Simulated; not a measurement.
All-electron atom: Sc+ in [Ar] 3d1 4s0.5 4f0.5 (fractional occupations, a model configuration).

Calculated with a radial shooting solver on a logarithmic mesh with Libxc functionals: non-relativistic Kohn-Sham, SOGGA, spin-unpolarised, spherical densities, point nucleus.

Energy parts (hartree):
| part | energy |
|---|---|
| total | -758.93158 |
| kinetic | 758.22783 |
| electron-nucleus | -1791.20370 |
| Hartree | 311.41948 |
| exchange-correlation | -37.37518 |

Orbitals (lengths in bohr, moments of r in powers of bohr; <r^-3> diverges for s and p1/2):
orbital  occ.  eigenvalue (hartree)      <r>      <r^4>   <1/r>    <r^-3>
1s          2             -160.7669  0.07366  0.0001359   20.51         -
2s          2             -17.57817   0.3464    0.03555   4.246         -
2p          6             -14.58369   0.3088    0.02867   4.180     218.2
3s          2              -2.34247    1.082      2.953   1.293         -
3p          6              -1.57961    1.168      4.502   1.171     24.18
3d          1              -0.45424    1.619      27.64  0.8262     1.579
4s        0.5              -0.40582    3.268      227.2  0.4007         -
4p          0              -0.27353    3.986      529.2  0.3264     2.107
5s          0              -0.14814    8.025       7129  0.1611         -
4d          0              -0.12727    7.109       5261  0.1884    0.1116
4f        0.5              -0.07357    10.50      20720  0.1065  0.001911

The highest occupied level is 4f at -2.002 eV. The configuration is held as typed, so some empty levels lie below it. The density falls to 0.001 e/bohr^3 at r = 3.80 bohr. Virial ratio -V/T = 2.00093. Summed over all electrons, <r^2> = 83.42 bohr^2, which gives a Langevin (diamagnetic) susceptibility term of -66.1 x 10^-6 cm^3/mol.

Cost: the run behind this took 0.11 s of wall time on one thread (processor not recorded).
